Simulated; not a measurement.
## Ligand exchange: SnH(CH3)(OH)2 + C2H7BO2 → SnH(OH)3 + C3H9BO

Species: SnH(CH3)(OH)2, singlet; C2H7BO2 `CCB(O)O`, singlet; SnH(OH)3, singlet; C3H9BO `CCB(C)O`, singlet. The partners trade CH3 for OH: Sn–CH3 and B–OH bonds give way to Sn–OH and B–CH3.

Shapes, held fixed at every level: PBE0-D4/def2-TZVP. Flexible molecules stand in one conformer, not always the lowest. Programs: an electronic-structure code. The zero-point and thermal change to 298 K, harmonic and unscaled (PBE0-D4/def2-TZVP), is -3.2 kJ/mol.

| level | kind | ΔH(298 K) (kJ/mol) | less CCSD(T)/def2-TZVPP |
| --- | --- | --- | --- |
| HF/def2-SVP | Hartree–Fock | +110.8 | +19.7 |
| HF/def2-TZVPP | Hartree–Fock | +93.0 | +1.9 |
| PBE-D4/def2-TZVPP | GGA | +84.1 | -7.0 |
| r2SCAN-D4/def2-TZVPP | meta-GGA | +85.8 | -5.3 |
| B2PLYP/def2-TZVPP | double hybrid | +88.3 | -2.8 |
| MP2/def2-SVP | perturbation theory | +101.3 | +10.2 |
| CCSD(T)/def2-SVP | coupled cluster or CI | +103.7 | +12.6 |
| CCSD(T)/def2-TZVPP | coupled cluster or CI | +91.1 | 0.0 |

The highest level, CCSD(T)/def2-TZVPP, gives ΔH(298 K) = +91.1 kJ/mol; the levels span +84.1 to +110.8. The column of differences is taken from that level and isn't an error. No measured value is set beside it here. For atoms past krypton def2 sets carry core potentials with scalar relativity. Outer-core shells of Sn are correlated, in sets that cover them unevenly.

Time and hardware: 24 timed runs behind this (inputs of 8 to 14 atoms) took 1.6 s to 4.5 min of wall time each (median 6.5 s), on 4 threads of Arm Neoverse V2 or Intel Xeon at 2.5 GHz (where recorded). Some hosts were shared with other jobs. The program was a development build.
